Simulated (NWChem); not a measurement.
# C2HCl2 cation

```xyz
5

Cl    -0.1975    -2.0631     0.0000
C      0.3004    -0.5841     0.0000
C      0.7329     0.6412     0.0000
Cl    -0.2749     1.9971     0.0000
H      1.8318     0.7794     0.0000
```
Atoms are numbered in this order, from 1.

Results from NWChem. Pople sets run with spherical d functions. Medium grid unless said otherwise, to which SCAN and Minnesota functionals are sensitive. Coordinates come from a PBE0/def2-SVP optimisation.

Question: Order these by “highest occupied level (eV)”, lowest first: SCAN/6-31G*; CAM-B3LYP/6-31G*; revPBE/6-31G*; B3LYP/6-31G*.

Answer: CAM-B3LYP/6-31G* (-15.12), B3LYP/6-31G* (-13.57), SCAN/6-31G* (-12.88), revPBE/6-31G* (-12.51)
